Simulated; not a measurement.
Consider the formal exchange of groups at a C–Si bond: `CC[Si](F)(F)F` + `[GaH2][SeH]` → `C[CH2][GaH][SeH]` + `F[SiH](F)F`.

Program: an electronic-structure code. Geometries: PBE0-D4/def2-TZVP. ΔE: electronic, gas phase. CBS: MP2 limit from def2 TZ/QZ plus the TZ coupled-cluster correction, frozen cores. Functionals use def2-TZVPP. For Ga, Se outer-core shells are correlated without core-valence functions, which leaves a few kJ/mol of doubt a bond. Scalar relativity is left out up to krypton. Each species was taken in one conformer, which may not be the lowest.

```
             level  ΔE (kcal/mol)
               PBE            5.7
    MP2/def2-TZVPP            3.0
CCSD(T)/def2-TZVPP            4.3
      HF/CBS(def2)            7.3
```

(1) What does CCSD(T)/CBS give? (An estimate is asked.)

Largest T1 diagnostic among the species: 0.012.

## Answers

(1) The program gave: +3.6 kcal/mol. The listed levels differ from it by 2.1, -0.6, 0.7, 3.7 kcal/mol.

In def2-TZVPP, CCSD(T) changes the Hartree–Fock value by −3.0 kcal/mol (the triples alone add −0.4 kcal/mol) and MP2 changes it by −4.3 kcal/mol.

CCSD(T)/CBS has its own doubt, a few kJ/mol and more with outer-core shells, so smaller differences from it don't rank the levels.

Wall times of runs on species here (5 to 11 atoms): PBE0-D4/def2-TZVPP single point (4 runs), 1.4 to 4.1 s each; CCSD(T)/def2-TZVPP single point (4 runs), 22 s to 4.4 min each. They ran on 2 to 4 threads of Arm Neoverse V2 or Intel Xeon Platinum 8488C (where recorded). Some hosts were shared with other jobs. The program was a development build.
